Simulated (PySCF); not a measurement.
Geometry (Å), atoms numbered from 1 in this order:
```xyz
9

Au    0.018    0.002   -2.194
N     0.019   -0.005   -0.169
C     0.005   -0.004    0.983
C    -0.011   -0.005    2.428
H    -0.925    0.487    2.791
H     0.866    0.537    2.810
H     0.014   -1.039    2.800
C     0.010    0.010   -4.143
N     0.003    0.016   -5.306
```

[PySCF 2.14: σ from GIAO-KT2/pcSseg-1 (def2-TZVP on Au); structure optimised with PBE0-D3(BJ)/def2-SVP; rapidly exchanging positions averaged; no solvent; single conformer; scalar relativity only through the core potential]

Referencing at the same level of theory: TMS for ¹³C, ¹H; ¹⁵N against NH3.

| atoms | nucleus | count | δ (ppm) |
| --- | --- | --- | --- |
| C3 | ¹³C | 1 | ? |
| N9 | ¹⁵N | 1 | ? |
| N2 | ¹⁵N | 1 | 207.5 |
| H5/H6/H7 | ¹H | 3 | 2.19 |
| C8 | ¹³C | 1 | 111.3 |
| C4 | ¹³C | 1 | 1.6 |

Estimate the values marked ?.

Answers


- C3: 103.0 ppm, carbon bonded to C, N
- N9: 319.9 ppm, nitrogen bonded to C

Au is described by an effective core potential, so it has no shielding of its own here; spin–orbit effects on the atoms bonded to it, which can be large, are absent, and the values of these neighbours are rough. Shifts are as computed, not scaled to solution data. Of 1211 compounds with measured shifts, 218 miss one by over three times the rms of a fit or turn the order of signals round; such compounds aren't used in these exercises. Experimental scales use liquid or dissolved standards, which lie at an offset from isolated NH3 (liquid NH3: subtract about 20 ppm). Unscaled 15N shifts of sp2 nitrogen come out 20 to 40 ppm too high even then.

Run time: the KT2/pcSseg-1 Au:def2-TZVP NMR shielding run behind this (9 atoms in its input) needed 16 s of wall time on one thread (processor not recorded).
